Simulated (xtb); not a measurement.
Relaxation of H7Si3 (intended: SMILES [SiH3][SiH][SiH3]; all coordinates scaled by 1.25). Method: GFN2-xTB as run in xtb.

```bash
xtb start.xyz --gfn 2 --chrg 0 --uhf 1 --ohess vtight --cycles 600 --iterations 500
```

```xyz
10

Si    -0.388010     2.018205    -1.480104
Si    -0.054447    -0.765354    -0.874877
Si     0.216720    -1.775501     1.793300
H      1.099553     2.987513    -1.953262
H     -1.071676     2.846350     0.007485
H     -1.598070     2.275118    -2.838271
H      1.105250    -1.594906    -2.054825
H      1.819043    -2.515461     2.277938
H     -1.043059    -3.066307     2.143482
H     -0.085334    -0.409721     2.979064
```

Output:

```
   -------------------------------------------------
          |                Calculation Setup                |
           -------------------------------------------------

          program call               : xtb start.xyz --gfn 2 --chrg 0 --uhf 1 --ohess vtight --cycles 600 --iterations 500
          coordinate file            : start.xyz


molecular fragmentation (1/2 indicates fragments):
1121222222
# atoms in fragment 1/2:     3     7
 fragment masses (1/2) :       57.18       34.13
CMA distance (Bohr)    :   6.677
constraining FC (au)   :  0.0500

           -------------------------------------------------
          |                 G F N 2 - x T B                 |
           -------------------------------------------------

        Reference                      10.1021/acs.jctc.8b01176
      * Hamiltonian:
        H0-scaling (s, p, d)           1.850000    2.230000    2.230000
        zeta-weighting                 0.500000
      * Dispersion:
        s8                             2.700000
        a1                             0.520000
        a2                             5.000000
        s9                             5.000000
      * Repulsion:
        kExp                           1.500000    1.000000
        rExp                           1.000000
      * Coulomb:
        alpha                          2.000000
        third order                    shell-resolved
        anisotropic                    true
        a3                             3.000000
        a5                             4.000000
        cn-shift                       1.200000
        cn-exp                         4.000000
        max-rad                        5.000000


          ...................................................
          :                      SETUP                      :
          :.................................................:
          :  # basis functions                  37          :
          :  # atomic orbitals                  34          :
          :  # shells                           16          :
          :  # electrons                        19          :
          :  max. iterations                   500          :
          :  Hamiltonian                  GFN2-xTB          :
          :  restarted?                      false          :
          :  GBSA solvation                  false          :
          :  PC potential                    false          :
          :  electronic temp.          300.0000000     K    :
          :  accuracy                    1.0000000          :
          :  -> integral cutoff          0.2500000E+02      :
          :  -> integral neglect         0.1000000E-07      :
          :  -> SCF convergence          0.1000000E-05 Eh   :
          :  -> wf. convergence          0.1000000E-03 e    :
          :  Broyden damping             0.4000000          :
          :  net charge                          0          :
          :  unpaired electrons                  1          :
          ...................................................

 iter      E             dE          RMSdq      gap      omega  full diag
   1     -8.3709195 -0.837092E+01  0.851E+00    1.06       0.0  T
   2     -8.4172941 -0.463746E-01  0.574E+00    1.00       1.0  T
   3     -8.2663098  0.150984E+00  0.593E+00    1.59       1.0  T
   4     -8.4787988 -0.212489E+00  0.166E+00    1.04       1.0  T
   5     -8.4780213  0.777501E-03  0.982E-01    1.07       1.0  T
   6     -8.4800760 -0.205471E-02  0.406E-01    1.08       1.0  T
   7     -8.4806109 -0.534919E-03  0.201E-01    1.08       1.0  T
   8     -8.4806084  0.250307E-05  0.131E-01    1.08       1.0  T
   9     -8.4806155 -0.715864E-05  0.106E-01    1.09       1.0  T
  10     -8.4806491 -0.335565E-04  0.315E-02    1.09       1.0  T
  11     -8.4806489  0.211853E-06  0.285E-02    1.09       1.1  T
  12     -8.4806523 -0.340901E-05  0.686E-03    1.09       4.6  T
  13     -8.4806526 -0.279620E-06  0.177E-03    1.09      17.8  T
  14     -8.4806526 -0.154487E-07  0.103E-03    1.09      30.8  T
  15     -8.4806526 -0.363992E-08  0.226E-04    1.09     140.1  T
  16     -8.4806526 -0.199361E-09  0.149E-04    1.09     212.4  T

   *** convergence criteria satisfied after 16 iterations ***

         #    Occupation            Energy/Eh            Energy/eV
      -------------------------------------------------------------
         1        2.0000           -0.6789868             -18.4762
       ...           ...                  ...                  ...
         4        2.0000           -0.4026800             -10.9575
         5        2.0000           -0.4022720             -10.9464
         6        2.0000           -0.4022403             -10.9455
         7        2.0000           -0.4019774             -10.9384
         8        2.0000           -0.3851558             -10.4806
         9        2.0000           -0.3537871              -9.6270
[...]
                             8 H    0.891
     4   1 H    0.985 --     1 Si   0.891
     5   1 H    0.978 --     1 Si   0.891
     6   1 H    0.984 --     1 Si   0.892
     7   1 H    0.985 --     2 Si   0.895
     8   1 H    0.985 --     3 Si   0.891
     9   1 H    0.984 --     3 Si   0.892
    10   1 H    0.978 --     3 Si   0.891
 ---------------------------------------------------------------------------

Topologies differ in total number of bonds
Writing topology from bond orders to xtbtopo.mol

molecular dipole:
                 x           y           z       tot (Debye)
 q only:       -0.120      -0.267      -0.286
   full:        0.104      -0.082      -0.113       0.442
molecular quadrupole (traceless):
                xx          xy          yy          xz          yz          zz
 q only:        3.249       1.513      -1.867       0.328       2.633      -1.382
  q+dip:        2.450       0.717      -1.389      -0.134       1.362      -1.061
   full:        3.194       0.786      -1.929      -0.453       2.346      -1.265

           -------------------------------------------------
          |                Geometry Summary                 |
           -------------------------------------------------

      molecular mass/u    :       91.3120814
   center of mass at/Å    :       -0.0848600      -0.1154173      -0.1180175
  moments of inertia/u·Å² :        0.3844659E+02   0.2755042E+03   0.3015544E+03
rotational constants/cm⁻¹ :        0.4384688E+00   0.6118830E-01   0.5590246E-01

 * 9 selected distances

     #   Z          #   Z                                           value/Å
Molecule has the following symmetry elements: (sigma)
It seems to be the Cs point group
     1  14 Si       2  14 Si                                      2.2933823
     2  14 Si       3  14 Si                                      2.2937554 (max)
     1  14 Si       4   1 H                                       1.4704852
     1  14 Si       5   1 H                                       1.4674869
     1  14 Si       6   1 H                                       1.4675970
     2  14 Si       7   1 H                                       1.4797257
     3  14 Si       8   1 H                                       1.4705026
     3  14 Si       9   1 H                                       1.4675791
     3  14 Si      10   1 H                                       1.4674622 (min)

 * 2 distinct bonds (by element types)

   Z      Z             #   av. dist./Å        max./Å        min./Å
   1 H   14 Si          7     1.4701198     1.4797257     1.4674622
  14 Si  14 Si          2     2.2935689     2.2937554     2.2933823

           -------------------------------------------------
          |               Frequency Printout                |
           -------------------------------------------------
 projected vibrational frequencies (cm⁻¹)
eigval :       -0.00    -0.00     0.00     0.00     0.00     0.00
eigval :       51.97    59.65    90.26   282.14   371.83   403.91
eigval :      421.44   425.23   474.61   535.54   593.51   765.96
eigval :      802.04   805.86   816.82   841.00   847.30  2075.35
eigval :     2165.95  2172.21  2198.76  2201.91  2208.70  2212.86
 reduced masses (amu)
   1: 24.40   2: 24.70   3: 25.99   4: 23.50   5: 18.11   6: 24.95   7:  1.21   8:  5.68
   9: 23.05  10:  3.96  11:  3.16  12: 18.68  13:  3.58  14:  6.79  15: 10.41  16: 22.00
  17:  6.77  18:  3.24  19:  3.02  20:  2.02  21:  2.24  22:  1.78  23:  1.79  24:  1.89
  25:  1.99  26:  1.97  27:  2.02  28:  1.78  29:  1.47  30:  1.79
 IR intensities (km·mol⁻¹)
   1:  0.01   2:  0.01   3:  0.01   4:  0.01   5:  0.15   6:  0.03   7:  0.16   8:  0.16
   9:  1.55  10: 16.48  11:  5.72  12: 23.69  13: 29.58  14: 55.47  15: 29.53  16: 49.47
  17:409.58  18:******  19:195.79  20: 16.81  21:343.74  22: 81.87  23:179.12  24:297.33
  25: 28.85  26:661.16  27:106.69  28:167.34  29:279.85  30:623.96
 Raman intensities (Ä⁴*amu⁻¹)
   1:  0.00   2:  0.00   3:  0.00   4:  0.00   5:  0.00   6:  0.00   7:  0.00   8:  0.00
   9:  0.00  10:  0.00  11:  0.00  12:  0.00  13:  0.00  14:  0.00  15:  0.00  16:  0.00
  17:  0.00  18:  0.00  19:  0.00  20:  0.00  21:  0.00  22:  0.00  23:  0.00  24:  0.00
  25:  0.00  26:  0.00  27:  0.00  28:  0.00  29:  0.00  30:  0.00
 output can be read by thermo (or use thermo option).
 writing <g98.out> molden fake output.
 recommended (thermochemical) frequency scaling factor: 1.0
           -------------------------------------------------
          |             Thermodynamic Functions             |
           -------------------------------------------------

cs  symmetry found (for desy threshold:  0.10E+00) used in thermo

          ...................................................
          :                      SETUP                      :
          :.................................................:
          :  # frequencies                          24      :
          :  # imaginary freq.                       0      :
          :  linear?                             false      :
          :  only rotor calc.                    false      :
          :  symmetry                               cs      :
          :  rotational number                       1      :
          :  scaling factor                  1.0000000      :
          :  rotor cutoff                   50.0000000 cm⁻¹ :
          :  imag. cutoff                  -20.0000000 cm⁻¹ :
          :.................................................:

    mode    ω/cm⁻¹     T·S(HO)/kcal·mol⁻¹    T·S(FR)/kcal·mol⁻¹   T·S(vib)
   ------------------------------------------------------------------------
       1     51.97    -1.41348 ( 53.86%)    -1.04462 ( 46.14%)    -1.24330
       2     59.65    -1.33240 ( 66.94%)    -1.00389 ( 33.06%)    -1.22380
       3     90.26    -1.08953 ( 91.40%)    -0.88128 (  8.60%)    -1.07162
       4    282.14    -0.45339 ( 99.90%)    -0.54386 (  0.10%)    -0.45348
   ------------------------------------------------------------------------

   temp. (K)  partition function   enthalpy   heat capacity  entropy
                                   cal/mol     cal/K/mol   cal/K/mol   J/K/mol
 298.15  VIB   183.                 3211.930     19.931     20.126
         ROT  0.137E+06              888.752      2.981     26.479
         INT  0.249E+08             4100.683     22.912     46.605
         TR   0.844E+27             1481.254      4.968     39.429
         TOT                        5581.9366    27.8799    86.0340   359.9662

       T/K    H(0)-H(T)+PV         H(T)/Eh          T*S/Eh         G(T)/Eh
   ------------------------------------------------------------------------
    298.15    0.889538E-02    0.631723E-01    0.408775E-01    0.222948E-01
   ------------------------------------------------------------------------

         :::::::::::::::::::::::::::::::::::::::::::::::::::::
         ::                  THERMODYNAMIC                  ::
         :::::::::::::::::::::::::::::::::::::::::::::::::::::
         :: total free energy          -8.660805055557 Eh   ::
         ::.................................................::
         :: total energy               -8.683099840674 Eh   ::
         :: zero point energy           0.054276927583 Eh   ::
         :: G(RRHO) w/o ZPVE           -0.031982142466 Eh   ::
         :: G(RRHO) contrib.            0.022294785117 Eh   ::
         :::::::::::::::::::::::::::::::::::::::::::::::::::::

optimized geometry written to: xtbopt.xyz


           -------------------------------------------------
          | TOTAL ENERGY               -8.683099840674 Eh   |
          | TOTAL ENTHALPY             -8.619927530828 Eh   |
          | TOTAL FREE ENERGY          -8.660805055557 Eh   |
          | GRADIENT NORM               0.000389774744 Eh/α |
          | HOMO-LUMO GAP               2.119104593097 eV   |
           -------------------------------------------------
```

xtb reports convergence, with a final gradient norm of 0.00039 Eh/bohr and no imaginary frequencies.
